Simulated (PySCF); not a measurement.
An unknown gives this computed stick spectrum. Computed with TDDFT CAM-B3LYP/def2-SVPD, vertical, gas phase, core orbitals frozen in the response in PySCF. Geometries: PBE0-D3(BJ)/def2-SVP, one conformer each.

```tsv
state	E (eV)	λ (nm)	f
S1	6.17	201.0	0.0080
S2	7.07	175.3	0.031
S3	7.19	172.5	0.317
S4	7.53	164.7	0.125
S5	7.67	161.6	0.068
S6	8.04	154.2	0.010
```

Question: Which candidate is it?
A. `C=C/C=C/OC`
B. `C=C/C=C\CO`
C. `O=C1C=CCS1`
D. `C=C/C=C\CC=C`
E. `CO/C(F)=C(\C)F`

Answer: E. Its S1, at 6.17 eV, is the highest among the candidates; the nearest of the others has S1 at 5.68 eV. S1 is HOMO→LUMO (80%). Löwdin shares by element: HOMO carbon 55% or more, oxygen 13%, fluorine 11% or more (atoms not listed hold the other 21%); LUMO carbon 56% (atoms not listed hold the other 44%). At the same level the other candidates give, for their lowest levels:
- `C=C/C=C\CO`: 5.68 eV (f 0.727); 6.47 eV (f 0.043); 6.62 eV (f 0.003); 6.86 eV (f 0.003); 7.03 eV (f 0.027); T1 3.12 eV; HOMO -8.07, LUMO -0.02 eV
- `O=C1C=CCS1`: 4.35 eV (f 0.000); 5.05 eV (f 0.044); 5.83 eV (f 0.000); 6.23 eV (f 0.175); 6.94 eV (f 0.028); T1 3.94 eV; HOMO -8.75, LUMO -0.59 eV
- `C=C/C=C/OC`: 5.62 eV (f 0.743); 6.05 eV (f 0.003); 6.16 eV (f 0.000); 6.59 eV (f 0.031); 6.91 eV (f 0.004); T1 3.17 eV; HOMO -7.29, LUMO 0.73 eV
- `C=C/C=C\CC=C`: 5.58 eV (f 0.886); 6.52 eV (f 0.017); 6.61 eV (f 0.002); 6.76 eV (f 0.012); 6.89 eV (f 0.024); T1 3.10 eV; HOMO -7.81, LUMO 0.13 eV

Shape of the structure used: `[CH3:1][O:2]/[C:3]([F:4])=[C:5](\[CH3:6])[F:7]`: C1–O2–C3–F4 -60°.
Triplets come from the Tamm–Dancoff approximation.

Cost: 5 timed runs behind this (TDDFT CAM-B3LYP/def2-SVPD; inputs of 10 to 17 atoms) took 39 s to 1.9 min of wall time each (median 87 s), on one thread of Arm Neoverse V1 or Intel Xeon at 2.5 GHz (where recorded). Some hosts were shared with other jobs.
